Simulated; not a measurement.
Reactions of C$_{3}$H$_{3}$NO (`CN=C=C=O`).

Computed with an electronic-structure code on PBE0-D4/def2-TZVP structures; ΔE is electronic, products minus reactants. CCSD(T)/CBS is the MP2 limit (def2-TZVPP, def2-QZVPP) plus CCSD(T) − MP2 in def2-TZVPP, frozen cores. This one scheme is used for every species, atoms too. Functionals use def2-TZVPP. No spin–orbit coupling; open shells (•) take unrestricted orbitals. Spin–orbit coupling would lower the free atoms: a little for C, O. def2 core potentials past Kr. Bonds to Cd, In are less sure, by a few kJ/mol each and by 10 to 20 or more in all where they break to atoms, as the def2 sets lack core-valence functions. One conformer a species, not always the lowest.

| reaction | revPBE-D4 (kJ/mol) | CCSD(T)/def2-SVP (kJ/mol) | CCSD/CBS(def2) (kJ/mol) | B97M-V (kJ/mol) | CCSD(T)/CBS(def2) (kJ/mol) |
| --- | --- | --- | --- | --- | --- |
| `CN=C=C=O` → `[CH2]` (triplet) + `N=C=C=O` | 421 | 406 | 411 | 427 | 422 |
| `CN=C=C=O` → `C=C1N=C1O` | 13 | 16 | -14 | 8 | -4 |
| `CN=C=C=O` → `C#COC=N` | 48 | 32 | -5 | 42 | 6 |
| `CN=C=C=O` → `CC(=O)C#N` | -160 | -206 | -217 | -173 | -204 |
| `CN=C=C=O` → 3 C• + 3 H• + N• + O• | 3537 | 3268 | 3329 | 3475 | 3428 |
| `CN=C=C=O` + `[SH][Cd][Cl]` → `C[S][Cd][Cl]` + `N=C=C=O` | 11 | 21 | 13 | 18 | 12 |
| `CN=C=C=O` → `C=C(O)C#N` | -125 | -153 | -184 | -137 | -172 |
| `CN=C=C=O` + `[NH2][InH2]` → `C[NH][InH2]` + `N=C=C=O` | 30 | 19 | 29 | 33 | 29 |
| `CN=C=C=O` → `C=C1OC1=N` | -3 | 16 | -17 | -5 | -10 |

Largest T1 diagnostic: 0.019, for `N=C=C=O`.

Wall-clock times of runs on species here (3 to 9 atoms): revPBE-D4/def2-TZVPP single point (12 runs), 0.46 to 3.3 s each on 2 threads; PBE0-D4/def2-TZVP vibrational analysis (12 runs), 1.9 s to 3.4 min each on 2 threads, plus one NVIDIA H100 GPU for one of the runs. They ran on various AMD EPYC and Arm Neoverse processors (where recorded). Some hosts and some GPUs were shared, and the program was a development build.
